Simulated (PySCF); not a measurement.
PySCF job for C3H10OSi, SMILES [SiH2](O)C(C)C, PBE/def2-TZVP. Geometry: B3LYP-D3(BJ)/def2-SVP. Other conformers were not sampled.

```python
import numpy as np
from pyscf import gto, scf, dft, lo
from pyscf.data import radii
from pyscf.prop.polarizability import rks as pol

mol = gto.M(
    atom='''
    Si    0.87121111   -0.61459170   -0.07148865
    O     2.05162780    0.45911844   -0.58513141
    C    -0.71331549    0.27386120    0.45933344
    C    -1.78919564   -0.73446535    0.88844961
    C    -1.21383908    1.21968775   -0.64172122
    H     0.59682849   -1.48664983   -1.24616044
    H     1.36431042   -1.44908826    1.07071872
    H     2.43726935    1.03629713    0.08371470
    H    -0.43959120    0.88292298    1.34346028
    H    -2.70171995   -0.22050762    1.23598833
    H    -1.44433130   -1.38655188    1.70764756
    H    -2.08382987   -1.38514642    0.04722038
    H    -0.43486458    1.93630640   -0.94590100
    H    -1.51041574    0.65561758   -1.54261992
    H    -2.09553248    1.79363439   -0.30854702
    ''',
    basis='def2-TZVP',
    charge=0,
    spin=0,
    max_memory=1600,
    verbose=4,
)
mf = dft.RKS(mol, xc='pbe').density_fit(auxbasis='def2-universal-jkfit')
mf.grids.level = 3
mf.conv_tol = 1e-10
mf.max_cycle = 100
mf.kernel()
mf.analyze()

# [left out here: the lines that compute and print the populations, bond orders and multipoles]
```

Output:

```
[...]
MO #182 energy= 3.50972364973668   occ= 0
MO #183 energy= 3.5568490362277    occ= 0
MO #184 energy= 3.5838992750737    occ= 0
MO #185 energy= 3.70609792376261   occ= 0
MO #186 energy= 3.72530305204403   occ= 0
MO #187 energy= 3.77205437476628   occ= 0
MO #188 energy= 3.8911273785899    occ= 0
MO #189 energy= 3.89468966349172   occ= 0
MO #190 energy= 3.91731732655184   occ= 0
MO #191 energy= 3.93753339901684   occ= 0
MO #192 energy= 4.00639856234836   occ= 0
MO #193 energy= 4.18744225901183   occ= 0
MO #194 energy= 4.24348233039951   occ= 0
MO #195 energy= 4.26370706050941   occ= 0
MO #196 energy= 4.28526271724428   occ= 0
MO #197 energy= 4.35573732967666   occ= 0
MO #198 energy= 4.48003572101352   occ= 0
MO #199 energy= 4.48926219798167   occ= 0
MO #200 energy= 4.73948069330636   occ= 0
MO #201 energy= 4.74064204587094   occ= 0
MO #202 energy= 5.02843591140391   occ= 0
MO #203 energy= 5.03729037578916   occ= 0
MO #204 energy= 5.08956119063674   occ= 0
MO #205 energy= 5.10805223557304   occ= 0
MO #206 energy= 5.29955251806029   occ= 0
MO #207 energy= 5.35099784366711   occ= 0
MO #208 energy= 6.03904591331587   occ= 0
MO #209 energy= 6.10539896427824   occ= 0
MO #210 energy= 6.24827757322883   occ= 0
MO #211 energy= 6.29537686706801   occ= 0
MO #212 energy= 6.38214736595811   occ= 0
MO #213 energy= 6.44460112810295   occ= 0
MO #214 energy= 6.49665338980062   occ= 0
MO #215 energy= 6.80031500932784   occ= 0
MO #216 energy= 6.88471776588687   occ= 0
MO #217 energy= 11.2944147607838   occ= 0
MO #218 energy= 22.0318349621513   occ= 0
MO #219 energy= 22.033663169484    occ= 0
MO #220 energy= 22.1497097584167   occ= 0
MO #221 energy= 43.0744029788866   occ= 0
 ** Mulliken pop on meta-lowdin orthogonal AOs  **
 ** Mulliken pop  **
pop of  0 Si 1s           1.99998
pop of  0 Si 2s           1.99957
pop of  0 Si 3s           1.02742
pop of  0 Si 4s           0.00373
pop of  0 Si 5s           0.00033
pop of  0 Si 2px          1.99979
pop of  0 Si 2py          1.99978
pop of  0 Si 2pz          1.99979
pop of  0 Si 3px          0.59895
pop of  0 Si 3py          0.65868
pop of  0 Si 3pz          0.81465
pop of  0 Si 4px          0.00847
pop of  0 Si 4py          0.00734
pop of  0 Si 4pz          0.00902
pop of  0 Si 5px          0.00155
pop of  0 Si 5py          0.00118
pop of  0 Si 5pz          0.00072
pop of  0 Si 6px          0.00017
pop of  0 Si 6py          0.00013
pop of  0 Si 6pz          0.00010
pop of  0 Si 3dxy         0.00649
pop of  0 Si 3dyz         0.01135
pop of  0 Si 3dz^2        0.00502
pop of  0 Si 3dxz         0.00603
pop of  0 Si 3dx2-y2      0.01231
pop of  0 Si 4dxy         0.00237
pop of  0 Si 4dyz         0.00311
pop of  0 Si 4dz^2        0.00127
pop of  0 Si 4dxz         0.00204
pop of  0 Si 4dx2-y2      0.00168
pop of  0 Si 4f-3         0.00048
pop of  0 Si 4f-2         0.00055
pop of  0 Si 4f-1         0.00071
pop of  0 Si 4f+0         0.00019
pop of  0 Si 4f+1         0.00014
pop of  0 Si 4f+2         0.00035
pop of  0 Si 4f+3         0.00054
pop of  1 O 1s            1.99993
pop of  1 O 2s            1.64251
pop of  1 O 3s            0.00273
pop of  1 O 4s            0.00099
pop of  1 O 5s            0.00008
pop of  1 O 2px           1.71518
pop of  1 O 2py           1.64349
pop of  1 O 2pz           1.69277
pop of  1 O 3px           0.00588
pop of  1 O 3py           0.00523
pop of  1 O 3pz           0.00399
pop of  1 O 4px           0.00047
pop of  1 O 4py           0.00040
pop of  1 O 4pz           0.00045
pop of  1 O 3dxy          0.00203
pop of  1 O 3dyz          0.00317
pop of  1 O 3dz^2         0.00293
pop of  1 O 3dxz          0.00261
pop of  1 O 3dx2-y2       0.00049
pop of  1 O 4dxy          0.00035
pop of  1 O 4dyz          0.00018
pop of  1 O 4dz^2         0.00030
pop of  1 O 4dxz          0.00023
pop of  1 O 4dx2-y2       0.00011
pop of  1 O 4f-3          0.00022
pop of  1 O 4f-2          0.00041
pop of  1 O 4f-1          0.00013
pop of  1 O 4f+0          0.00004
pop of  1 O 4f+1          0.00005
pop of  1 O 4f+2          0.00003
pop of  1 O 4f+3          0.00022
pop of  2 C 1s            1.99986
pop of  2 C 2s            1.03686
pop of  2 C 3s            0.00148
pop of  2 C 4s            0.00198
pop of  2 C 5s            0.00020
pop of  2 C 2px           1.11459
pop of  2 C 2py           1.06470
pop of  2 C 2pz           1.06655
pop of  2 C 3px           0.00130
pop of  2 C 3py           0.00210
pop of  2 C 3pz           0.00145
pop of  2 C 4px           0.00112
pop of  2 C 4py           0.00034
pop of  2 C 4pz           0.00035
pop of  2 C 3dxy          0.00143
pop of  2 C 3dyz          0.00087
pop of  2 C 3dz^2         0.00064
pop of  2 C 3dxz          0.00059
pop of  2 C 3dx2-y2       0.00051
pop of  2 C 4dxy          0.00032
pop of  2 C 4dyz          0.00038
pop of  2 C 4dz^2         0.00018
pop of  2 C 4dxz          0.00021
pop of  2 C 4dx2-y2       0.00030
pop of  2 C 4f-3          0.00031
pop of  2 C 4f-2          0.00058
pop of  2 C 4f-1          0.00059
pop of  2 C 4f+0          0.00004
pop of  2 C 4f+1          0.00005
pop of  2 C 4f+2          0.00007
pop of  2 C 4f+3          0.00010
pop of  3 C 1s            1.99985
pop of  3 C 2s            1.03645
pop of  3 C 3s            0.00195
pop of  3 C 4s            0.00070
pop of  3 C 5s            0.00002
pop of  3 C 2px           1.07745
pop of  3 C 2py           1.08943
pop of  3 C 2pz           1.12349
pop of  3 C 3px           0.00194
pop of  3 C 3py           0.00186
pop of  3 C 3pz           0.00165
pop of  3 C 4px           0.00052
pop of  3 C 4py           0.00046
pop of  3 C 4pz           0.00026
pop of  3 C 3dxy          0.00090
pop of  3 C 3dyz          0.00101
pop of  3 C 3dz^2         0.00045
pop of  3 C 3dxz          0.00055
pop of  3 C 3dx2-y2       0.00041
pop of  3 C 4dxy          0.00020
pop of  3 C 4dyz          0.00029
pop of  3 C 4dz^2         0.00009
pop of  3 C 4dxz          0.00016
pop of  3 C 4dx2-y2       0.00015
pop of  3 C 4f-3          0.00032
pop of  3 C 4f-2          0.00073
pop of  3 C 4f-1          0.00065
pop of  3 C 4f+0          0.00003
pop of  3 C 4f+1          0.00003
pop of  3 C 4f+2          0.00005
pop of  3 C 4f+3          0.00004
pop of  4 C 1s            1.99985
pop of  4 C 2s            1.03745
pop of  4 C 3s            0.00199
pop of  4 C 4s            0.00074
pop of  4 C 5s            0.00003
pop of  4 C 2px           1.11893
pop of  4 C 2py           1.09355
pop of  4 C 2pz           1.07784
pop of  4 C 3px           0.00189
pop of  4 C 3py           0.00190
pop of  4 C 3pz           0.00194
pop of  4 C 4px           0.00060
pop of  4 C 4py           0.00038
pop of  4 C 4pz           0.00042
pop of  4 C 3dxy          0.00099
pop of  4 C 3dyz          0.00095
pop of  4 C 3dz^2         0.00054
pop of  4 C 3dxz          0.00052
pop of  4 C 3dx2-y2       0.00033
pop of  4 C 4dxy          0.00031
pop of  4 C 4dyz          0.00017
pop of  4 C 4dz^2         0.00020
pop of  4 C 4dxz          0.00014
pop of  4 C 4dx2-y2       0.00011
pop of  4 C 4f-3          0.00039
pop of  4 C 4f-2          0.00071
pop of  4 C 4f-1          0.00057
pop of  4 C 4f+0          0.00005
pop of  4 C 4f+1          0.00005
pop of  4 C 4f+2          0.00003
pop of  4 C 4f+3          0.00004
pop of  5 H 1s            1.09642
pop of  5 H 2s            0.00306
pop of  5 H 3s            0.00073
pop of  5 H 2px           0.00018
pop of  5 H 2py           0.00117
pop of  5 H 2pz           0.00244
pop of  6 H 1s            1.11410
pop of  6 H 2s            0.00294
pop of  6 H 3s            0.00125
pop of  6 H 2px           0.00069
pop of  6 H 2py           0.00103
pop of  6 H 2pz           0.00210
pop of  7 H 1s            0.63956
pop of  7 H 2s            0.00632
pop of  7 H 3s            0.00604
pop of  7 H 2px           0.00139
pop of  7 H 2py           0.00114
pop of  7 H 2pz           0.00130
pop of  8 H 1s            0.88632
pop of  8 H 2s            0.00372
pop of  8 H 3s            0.00231
pop of  8 H 2px           0.00017
pop of  8 H 2py           0.00027
pop of  8 H 2pz           0.00041
pop of  9 H 1s            0.88057
pop of  9 H 2s            0.00351
pop of  9 H 3s            0.00237
pop of  9 H 2px           0.00041
pop of  9 H 2py           0.00018
pop of  9 H 2pz           0.00010
pop of  10 H 1s           0.87948
pop of  10 H 2s           0.00344
pop of  10 H 3s           0.00234
pop of  10 H 2px          0.00010
pop of  10 H 2py          0.00026
pop of  10 H 2pz          0.00036
pop of  11 H 1s           0.88324
pop of  11 H 2s           0.00330
pop of  11 H 3s           0.00238
pop of  11 H 2px          0.00013
pop of  11 H 2py          0.00025
pop of  11 H 2pz          0.00033
pop of  12 H 1s           0.87623
pop of  12 H 2s           0.00414
pop of  12 H 3s           0.00244
pop of  12 H 2px          0.00031
pop of  12 H 2py          0.00030
pop of  12 H 2pz          0.00012
pop of  13 H 1s           0.88310
pop of  13 H 2s           0.00327
pop of  13 H 3s           0.00238
pop of  13 H 2px          0.00011
pop of  13 H 2py          0.00016
pop of  13 H 2pz          0.00043
pop of  14 H 1s           0.88339
pop of  14 H 2s           0.00343
pop of  14 H 3s           0.00234
pop of  14 H 2px          0.00037
pop of  14 H 2py          0.00021
pop of  14 H 2pz          0.00013
 [note: PySCF takes these on meta-Lowdin orbitals]
 ** Mulliken atomic charges  **
charge of    0Si =      0.81402
charge of    1O =     -0.72760
charge of    2C =     -0.30005
charge of    3C =     -0.34209
charge of    4C =     -0.34360
charge of    5H =     -0.10401
charge of    6H =     -0.12211
charge of    7H =      0.34424
charge of    8H =      0.10681
charge of    9H =      0.11284
charge of   10H =      0.11402
charge of   11H =      0.11038
charge of   12H =      0.11645
charge of   13H =      0.11056
charge of   14H =      0.11013
Dipole moment(X, Y, Z, Debye): -0.44130,  0.89087,  1.40708
Mulliken charges [ 0.3616 -0.5005 -0.1378 -0.3644 -0.3451 -0.0398 -0.0598  0.3049  0.0748
  0.1151  0.1241  0.1179  0.1229  0.1132  0.113 ] spin [0. 0. 0. 0. 0. 0. 0. 0. 0. 0. 0. 0. 0. 0. 0.]
lowdin charges [ 0.1754 -0.1272 -0.4189 -0.3142 -0.3135 -0.0303 -0.0419  0.1726  0.1537
  0.1223  0.1253  0.1252  0.1253  0.1256  0.1206] spin [0. 0. 0. 0. 0. 0. 0. 0. 0. 0. 0. 0. 0. 0. 0.]
meta_lowdin charges [ 0.814  -0.7276 -0.3001 -0.3421 -0.3436 -0.104  -0.1221  0.3442  0.1068
  0.1128  0.114   0.1104  0.1165  0.1106  0.1101] spin [0. 0. 0. 0. 0. 0. 0. 0. 0. 0. 0. 0. 0. 0. 0.]
IAO charges [ 0.9564 -0.774  -0.3883 -0.4239 -0.425  -0.1336 -0.1536  0.3614  0.1355
  0.1412  0.1427  0.1387  0.1454  0.1388  0.1384] spin [0. 0. 0. 0. 0. 0. 0. 0. 0. 0. 0. 0. 0. 0. 0.]
bond order Si1-O2: Mayer 1.184, Wiberg (Lowdin) 1.668
bond order Si1-C3: Mayer 0.970, Wiberg (Lowdin) 1.058
bond order Si1-C4: Mayer 0.031, Wiberg (Lowdin) 0.170
bond order C3-C4: Mayer 0.975, Wiberg (Lowdin) 1.256
bond order Si1-C5: Mayer 0.022, Wiberg (Lowdin) 0.166
bond order C3-C5: Mayer 0.990, Wiberg (Lowdin) 1.256
bond order C4-C5: Mayer -0.001, Wiberg (Lowdin) 0.150
bond order Si1-H6: Mayer 0.933, Wiberg (Lowdin) 0.920
bond order Si1-H7: Mayer 0.918, Wiberg (Lowdin) 0.919
bond order Si1-H8: Mayer 0.032, Wiberg (Lowdin) 0.107
bond order O2-H8: Mayer 0.886, Wiberg (Lowdin) 1.027
bond order C3-H9: Mayer 0.913, Wiberg (Lowdin) 0.789
bond order C4-H10: Mayer 0.956, Wiberg (Lowdin) 0.897
bond order C4-H11: Mayer 0.964, Wiberg (Lowdin) 0.900
bond order C4-H12: Mayer 0.967, Wiberg (Lowdin) 0.900
bond order C5-H13: Mayer 0.961, Wiberg (Lowdin) 0.898
bond order C5-H14: Mayer 0.965, Wiberg (Lowdin) 0.899
bond order C5-H15: Mayer 0.960, Wiberg (Lowdin) 0.899
dipole / D [-0.4413  0.8909  1.4071] traceless quadrupole (Buckingham) / D A [[ 0.3981  3.5254  4.5826]
 [ 3.5254  1.1074  2.3835]
 [ 4.5826  2.3835 -1.5055]]
ESP charges [ 0.3393 -0.5831  0.3488 -0.5894 -0.516  -0.0536 -0.1179  0.3886 -0.0129
  0.1506  0.1316  0.1385  0.1142  0.138   0.1233]
Isotropic polarizability 69.2205253704
Polarizability anisotropy 8.87976760733
 [note: in bohr^3; PySCF forms this from the diagonal elements alone, so it depends on the axes. The off-diagonal elements here (xy -2.12, xz -1.73, yz -3.34) make the rotationally invariant anisotropy larger]
```

Self-consistency was reached.
